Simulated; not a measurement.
Ligand exchange: C4H9Cl + SnH3Cl → C4H10 + SnH2Cl2

Species: C4H9Cl (1-chloro-2-methylpropane) `CC(C)CCl`, singlet; SnH3Cl `[Cl][SnH3]`, singlet; C4H10 (isobutane) `CC(C)C`, singlet; SnH2Cl2 `[Cl][SnH2][Cl]`, singlet. The partners trade Cl for H: C–Cl and Sn–H bonds give way to C–H and Sn–Cl.

Shapes, held fixed at every level: PBE0-D4/def2-TZVP. Flexible molecules stand in one conformer, not always the lowest. Programs: an electronic-structure code. The zero-point and thermal change to 298 K, harmonic and unscaled (PBE0-D4/def2-TZVP), is +8.3 kJ/mol.

| level | kind | ΔH(298 K) (kJ/mol) | less CCSD(T)/def2-TZVPP |
| --- | --- | --- | --- |
| HF/def2-TZVPP | Hartree–Fock | -148.3 | -14.9 |
| SPW92/def2-TZVPP | LDA | -123.3 | +10.1 |
| B3LYP-D4/def2-TZVPP | global hybrid | -138.8 | -5.4 |
| wB97M-V/def2-TZVPP | range-separated hybrid | -136.1 | -2.7 |
| MP2/def2-SVP | perturbation theory | -141.9 | -8.5 |
| CCSD/def2-SVP | coupled cluster or CI | -139.2 | -5.8 |
| CCSD(T)/def2-TZVPP | coupled cluster or CI | -133.4 | 0.0 |

The highest level, CCSD(T)/def2-TZVPP, gives ΔH(298 K) = -133.4 kJ/mol; the levels span -148.3 to -123.3. The column of differences is taken from that level and isn't an error. No measured value is set beside it here. For atoms past krypton def2 sets carry core potentials with scalar relativity. Correlated rows may include outer-core shells of Sn, which these sets cover unevenly.

Time and hardware: 24 timed runs behind this (inputs of 5 to 14 atoms) needed 0.55 s to 5 min of wall time each (median 5.1 s), on 2 to 4 threads of Intel Xeon 6975P-C or Intel Xeon at 2.7 GHz (where recorded). Some hosts were shared, so the times are rough. The program was a development build.
